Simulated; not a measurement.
Trial structure: SbH3, start shape: pyramidal, angles summing to 284°.

```xyz
4

Sb     0.0000     0.0000     0.6639
H      1.4166     0.0000    -0.2213
H     -0.7083     1.2268    -0.2213
H     -0.7083    -1.2268    -0.2213
```
Charge 0, spin multiplicity 1.

The numbers are results of Hartree-Fock/def2-TZVP with def2 ECPs, restricted, not measurements.

After 4 energy evaluations the energy has fallen by 0.39 kcal/mol and the intended bonds are there, in a shape that is pyramidal, angles summing to 281°. The end point (C3v): minimum.

Final distances Sb1–H2 1.696 Å, Sb1–H3 1.696 Å, Sb1–H4 1.696 Å; angles at Sb1 94, 94, 94°.

Bonds are judged by distance (1.2 times the sum of covalent radii, 1.32 for bridging hydrogen, 1.5 where pieces are held stiffly; atoms across a flat four-ring of two O, N, S or halogen bridges, and doubly bridged s-block atoms, are not joined).
